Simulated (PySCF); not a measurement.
Geometry (Å), atoms numbered from 1 in this order:
```xyz
19

C     3.4798   -0.0192   -0.9287
C     2.4503    0.2472   -0.1159
Si    0.6820   -0.1539   -0.5576
N    -0.2517    1.3217   -0.5500
Si   -1.9716    1.4261   -0.3642
N    -2.4787   -0.1863    0.0462
Si   -1.6718   -1.3747    1.0289
N     0.0128   -1.2296    0.6422
H     3.3309   -0.4982   -1.9041
H     4.5161    0.2224   -0.6652
H     2.6624    0.7270    0.8501
H     0.6997   -0.7887   -1.9131
H     0.2873    2.1815   -0.5915
H    -2.2813    2.4655    0.6705
H    -2.7284    1.8015   -1.6019
H    -3.3334   -0.5038   -0.4000
H    -1.8559   -1.1866    2.5045
H    -2.2829   -2.6972    0.6777
H     0.6845   -1.7495    1.1993
```

All values are calculated (PySCF): structure optimised with PBE0-D3(BJ)/def2-SVP, shieldings: GIAO PBE0/pcSseg-1. Gas phase, one averaged value for each set of equivalent atoms, relativity neglected, a single conformation.

δ = σ(ref) − σ, references computed at the same level: 13C (σref 184.41) and 1H (σref 31.27) and 29Si (σref 351.99) vs TMS; 15N (σref 265.67) vs NH3.

| atoms | nucleus | count | Hirshfeld charge | δ (ppm) |
| --- | --- | --- | --- | --- |
| C2 | 13C | 1 | -0.15 | 145.8 |
| C1 | 13C | 1 | -0.08 | ? |
| H14/H17 | 1H | 2 | -0.10 | 5.41 |
| H11 | 1H | 1 | 0.04 | ? |
| N6 | 15N | 1 | -0.33 | 22.9 |
| H16 | 1H | 1 | 0.12 | ? |
| H9 | 1H | 1 | 0.05 | 6.38 |
| H12 | 1H | 1 | -0.10 | 5.31 |
| H10 | 1H | 1 | 0.05 | ? |
| Si3 | 29Si | 1 | 0.41 | -21.4 |
| H13/H19 | 1H | 2 | 0.12 | 0.04 |
| N4/N8 | 15N | 2 | -0.34 | 37.3 |
| Si5/Si7 | 29Si | 2 | 0.40 | -34.4 |
| H15/H18 | 1H | 2 | -0.09 | 5.26 |

Q: Complete the table.

A: 
- C1: 146.9 ppm, terminal =CH2 carbon; an sp2 carbon of a C=C bond
- H10: 6.45 ppm, hydrogen on a terminal =CH2 carbon; olefinic region
- H11: 6.37 ppm, hydrogen on an alkene CH; attached to an sp2 carbon and in the plane of the double bond
- H16: 0.53 ppm, hydrogen on a nitrogen bonded to 2 Si, in a 6-membered ring; exchangeable, gas-phase position

OH and NH positions are those of a molecule without intermolecular hydrogen bonds; in solution they move with solvent, concentration and temperature, and exchange usually removes their couplings. Shifts are as computed. Against solution values, carbons near 30 ppm lie about +2 ppm off and those near 130 ppm about +5 ppm. Of 1309 compounds with measured shifts, 239 miss one by over three times the rms of a fit or turn the order of signals round; such compounds aren't used in these exercises. Experimental scales use liquid or dissolved standards, which lie at an offset from isolated NH3 (liquid NH3: subtract about 20 ppm).

Cost: the PBE0/pcSseg-1 NMR shielding run behind this (19 atoms in its input) took 33 s (wall time) on one thread of Arm Neoverse V2, with a peak memory of 1 GiB. The host was shared with other jobs, which can slow a run.
